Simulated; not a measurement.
Zn I, configuration [Ar] 3d10 4s2. Calculated with a radial shooting solver on a logarithmic mesh with Libxc functionals: scalar-relativistic Kohn-Sham, LB94 model potential, spin-polarised, spherical densities, finite nucleus; Fermi nuclear charge, rms radius 3.9283 fm.

Radial electron density D(r) = 4 pi r^2 rho(r):

r (bohr),D(r) (e/bohr)
0.003778,2.974
0.004293,3.701
0.004919,4.648
0.005635,5.806
0.006456,7.208
0.007397,8.884
0.008475,10.86
0.009709,13.15
0.01112,15.76
0.01274,18.66
0.0146,21.78
0.01673,25.03
0.01916,28.26
0.02178,31.10
0.02496,33.69
0.02859,35.60
0.03276,36.63
0.03753,36.65
0.04299,35.69
0.04926,33.97
0.05643,31.94
0.06466,30.19
0.07408,29.38
0.08487,30.01
0.09723,32.20
0.1114,35.54
0.1266,38.92
0.1451,41.55
0.1662,42.02
0.1904,39.71
0.2181,34.91
0.2499,28.88
0.2863,23.43
0.328,20.16
0.3758,19.66
0.4306,21.28
0.4933,23.44
0.5651,24.51
0.6475,23.56
0.7359,20.84
0.8431,16.78
0.9659,12.47
1.107,8.725
1.268,5.904
1.453,4.000
1.664,2.793
1.907,2.023
2.184,1.491
2.503,1.083
2.867,0.7515
3.285,0.4839
3.733,0.2923
4.277,0.1522
4.9,0.06866
5.614,0.02620
6.432,0.008250
7.369,0.002086
8.443,0.0004116

D(r) has 3 maxima, at r = 0.0352, 0.160, 0.570 bohr, and minima at 0.0753, 0.361 bohr, inside which lie 2.11, 10.99 electrons.

Time and hardware: the run behind this took 1.1 s on one thread (processor not recorded).
